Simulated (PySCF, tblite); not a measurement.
C6H15NSSi.
Geometry (GFN2-xTB, Å), atoms numbered from 1 in this order:
```
atom  x, y, z in Å
C1     3.2504    1.0932    0.7486
C2     2.6464   -0.0393   -0.0720
N3     1.2063    0.0886   -0.1453
Si4    0.1765   -1.2628   -0.3463
C5    -1.6411   -0.6826   -0.0354
C6    -2.5725   -1.8119   -0.4530
C7    -1.8464    0.5668   -0.7774
C8    -1.6817    1.8432   -0.0181
S9    -2.2115    0.6025   -2.3709
H10    4.3251    0.9610    0.8380
H11    2.8145    1.1050    1.7440
H12    3.0562    2.0521    0.2727
H13    2.8650   -1.0005    0.3944
H14    3.0928   -0.0470   -1.0750
H15    0.9451    0.9678   -0.5695
H16    0.2089   -1.9267   -1.6551
H17    0.5151   -2.2090    0.7200
H18   -1.7536   -0.4922    1.0348
H19   -2.5053   -1.9855   -1.5232
H20   -3.6060   -1.5599   -0.2162
H21   -2.3136   -2.7318    0.0652
H22   -1.5241    2.6819   -0.6927
H23   -2.5962    2.0338    0.5477
H24   -0.8621    1.7731    0.6959
```

Jobs on this species (24 atoms, 88 electrons) with PySCF (density fitting) and tblite. Hardware of each: Intel Xeon 6975P-C, one thread, shared host. Other jobs ran on the host; a repeat could differ by tens of per cent or more.

```tsv
level and settings	work	basis functions	SCF cycles	wall time
GFN2-xTB	Hessian by finite differences	–	–	–
GFN2-xTB	L-BFGS relaxation	–	–	–
PBE0/pcSseg-1	shieldings, charges and field gradients	242	14	58 s
```

Task: Fill in the missing figures.

Result: 
